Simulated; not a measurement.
`COC=O` and `COC(=O)C1CC1` differ in one atom or group.

PBE0-D4/def2-TZVP geometries, multiplicity 1. Each molecule was computed in one conformer, which needn't be the lowest.

```tsv
property	`COC=O`
LUMO energy (ωB97M-V/def2-TZVPP) / eV	2.38
vertical ionisation energy (CCSD(T)/CBS(def2)) / eV	11.23
HOMO–LUMO gap (B3LYP/def2-TZVPP) / eV	7.85
HOMO energy (PBE0/def2-TZVPP) / eV	-8.35
HOMO energy (ωB97M-V/def2-TZVPP) / eV	-10.80
size of the dipole moment (PBE/def2-TZVPP) / D	1.89
```

Q: What does the change do to each property? (Best estimate.)

A: the program gave:
```csv
property,`COC(=O)C1CC1`,shift
LUMO energy (ωB97M-V/def2-TZVPP) / eV,2.62,0.24
vertical ionisation energy (CCSD(T)/CBS(def2)) / eV,10.30,-0.93
HOMO–LUMO gap (B3LYP/def2-TZVPP) / eV,7.61,-0.24
HOMO energy (PBE0/def2-TZVPP) / eV,-7.76,0.59
HOMO energy (ωB97M-V/def2-TZVPP) / eV,-10.19,0.61
size of the dipole moment (PBE/def2-TZVPP) / D,2.17,0.28
```

With PBE0 the HOMO rises by 0.59 eV and the LUMO rises by 0.31 eV, so the gap narrows by about 0.28 eV. PBE moves the HOMO by 0.53 eV and ωB97M-V by 0.61 eV. The zero-point energy changes by 165.8 kJ/mol with +21 modes. Dipoles are sizes alone; their direction can turn.

B3LYP here is the variant with VWN-RPA as its local correlation; programs differ in this.

Positive LUMOs are unbound, so they and the gaps depend on the basis.

Wall-clock times of runs on species here (8 to 15 atoms): PBE0-D4/def2-TZVPP single point (2 runs), 1.7 to 2.5 s each on 2 threads, plus one NVIDIA H100 GPU for one of the runs; PBE0-D4/def2-TZVP vibrational analysis (2 runs), 68 s to 4.7 min each on 2 threads, plus one NVIDIA H100 GPU for one of the runs. The processor was AMD EPYC 7R13 (where recorded). Some hosts and some GPUs were shared, so the times are rough. The program was a development build.
